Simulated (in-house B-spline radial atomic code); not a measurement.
Ionisation energies with and without relativity, with size and susceptibility from the Dirac run. Dirac energy differences include first-order Breit, QED and recoil terms. NIST's values go from ground level to ground level; the uncertainty of those that are theory runs from under 0.1 % in few-electron ions to several per cent in heavy many-electron ones. Computed with a radial B-spline atomic code at the basis-set limit: non-relativistic Hartree-Fock and Dirac-Hartree-Fock, averages of the configuration (point nuclei without relativity, finite nuclei with it).

```json
{"ion": "Mg4+", "configuration": "[He] 2s2 2p4", "configuration after": "[He] 2s2 2p3", "ionisation non-relativistic (eV)": "144.44", "ionisation Dirac Breit and QED (eV)": "144.43", "tabulated value (eV)": "141.33", "radius at density 0.001 (bohr)": "1.875", "diamagnetic susceptibility (10⁻⁶ cm³/mol)": "-2.2546"}
{"ion": "Cl4+", "configuration": "[Ne] 3s2 3p1", "configuration after": "[Ne] 3s2", "ionisation non-relativistic (eV)": "66.72", "ionisation Dirac Breit and QED (eV)": "66.72", "tabulated value (eV)": "67.68", "radius at density 0.001 (bohr)": "2.832", "diamagnetic susceptibility (10⁻⁶ cm³/mol)": "-6.6138"}
{"ion": "Ti4+", "configuration": "[Ne] 3s2 3p6", "configuration after": "[Ne] 3s2 3p5", "ionisation non-relativistic (eV)": "98.25", "ionisation Dirac Breit and QED (eV)": "98.30", "tabulated value (eV)": "99.299", "radius at density 0.001 (bohr)": "2.515", "diamagnetic susceptibility (10⁻⁶ cm³/mol)": "-8.2842"}
{"ion": "Cr4+", "configuration": "[Ar] 3d2", "configuration after": "[Ar] 3d1", "ionisation non-relativistic (eV)": "67.40", "ionisation Dirac Breit and QED (eV)": "67.10", "tabulated value (eV)": "69.46", "radius at density 0.001 (bohr)": "2.516", "diamagnetic susceptibility (10⁻⁶ cm³/mol)": "-8.6125"}
{"ion": "Sb4+", "configuration": "[Kr] 4d10 5s1", "configuration after": "[Kr] 4d10", "ionisation non-relativistic (eV)": "51.58", "ionisation Dirac Breit and QED (eV)": "53.40", "tabulated value (eV)": "55", "radius at density 0.001 (bohr)": "3.161", "diamagnetic susceptibility (10⁻⁶ cm³/mol)": "-19.709"}
{"ion": "Lu4+", "configuration": "[Xe] 4f13", "configuration after": "[Xe] 4f12", "ionisation non-relativistic (eV)": "72.27", "ionisation Dirac Breit and QED (eV)": "65.17", "tabulated value (eV)": "66.8", "radius at density 0.001 (bohr)": "2.899", "diamagnetic susceptibility (10⁻⁶ cm³/mol)": "-22.942"}
{"ion": "Cm4+", "configuration": "[Rn] 5f6", "configuration after": "[Rn] 5f5", "ionisation non-relativistic (eV)": "60.57", "ionisation Dirac Breit and QED (eV)": "51.33", "tabulated value (eV)": "51", "radius at density 0.001 (bohr)": "3.29", "diamagnetic susceptibility (10⁻⁶ cm³/mol)": "-36.553"}
{"ion": "Db4+", "configuration": "[Rn] 5f14 6d1", "configuration after": "[Rn] 5f14", "ionisation non-relativistic (eV)": "44.95", "ionisation Dirac Breit and QED (eV)": "42.75", "tabulated value (eV)": "43", "radius at density 0.001 (bohr)": "3.271", "diamagnetic susceptibility (10⁻⁶ cm³/mol)": "-35.109"}
```

Run times: 32 timed runs behind this took 0.02 to 2.1 s of wall time each (median 0.4 s), on one thread (processor not recorded).
